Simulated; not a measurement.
The numbers below are computed, except where a source is named.
Minus the highest occupied eigenvalue as an estimate of the ionisation energy, Re20+ to Re39+. The LB94 potential has the -1/r tail that LDA and GGA lack but no energy functional. Code: a radial shooting solver on a logarithmic mesh with Libxc functionals. Model: Dirac Kohn-Sham, LB94 model potential, spin-unpolarised, spherical densities, finite nucleus; open shells fill j = l - 1/2 first; Fermi nuclear charge, rms radius 5.3698 fm.

species  configuration   HOMO  -e(HOMO) (eV)  <r> (bohr)  IE, NIST (eV)    kind
Re20+    [Kr] 4d10 4f9  4f7/2         549.22       0.489            570  theory
Re21+    [Kr] 4d10 4f8  4f7/2         592.96       0.481            620  theory
Re22+    [Kr] 4d10 4f7  4f7/2         637.92       0.472            670  theory
Re23+    [Kr] 4d10 4f6  4f5/2         687.86       0.460            720  theory
Re24+    [Kr] 4d10 4f5  4f5/2         735.46       0.453            760  theory
Re25+    [Kr] 4d10 4f4  4f5/2         784.23       0.445            810  theory
Re26+    [Kr] 4d10 4f3  4f5/2         834.15       0.439            860  theory
Re27+    [Kr] 4d10 4f2  4f5/2         885.21       0.432            910  theory
Re28+    [Kr] 4d10 4f1  4f5/2         937.38       0.426            953  theory
Re29+        [Kr] 4d10  4d5/2         1191.2       0.444           1194  theory
Re30+         [Kr] 4d9  4d5/2         1242.4       0.440           1242  theory
Re31+         [Kr] 4d8  4d5/2         1294.2       0.436           1294  theory
Re32+         [Kr] 4d7  4d5/2         1346.7       0.433           1349  theory
Re33+         [Kr] 4d6  4d5/2         1399.8       0.429           1402  theory
Re34+         [Kr] 4d5  4d5/2         1453.5       0.425           1454  theory
Re35+         [Kr] 4d4  4d3/2         1528.3       0.415           1530  theory
Re36+         [Kr] 4d3  4d3/2         1584.0       0.412           1583  theory
Re37+         [Kr] 4d2  4d3/2         1640.5       0.409           1641  theory
Re38+         [Kr] 4d1  4d3/2         1697.6       0.405           1696  theory
Re39+             [Kr]  4p3/2         1914.5       0.414           1912  theory

Reference values: NIST Atomic Spectra Database (exp. = measured, semi-emp. = semi-empirical, theory = theoretical value adopted there). Spin polarisation and multiplet splitting are left out.

Beside tabulated values, note that spin-unpolarised runs miss the spin-polarisation part of the exchange energy of open shells.

Timing: 20 timed runs behind this needed 0.08 to 0.12 s of wall time each (median 0.095 s), on one thread (processor not recorded).
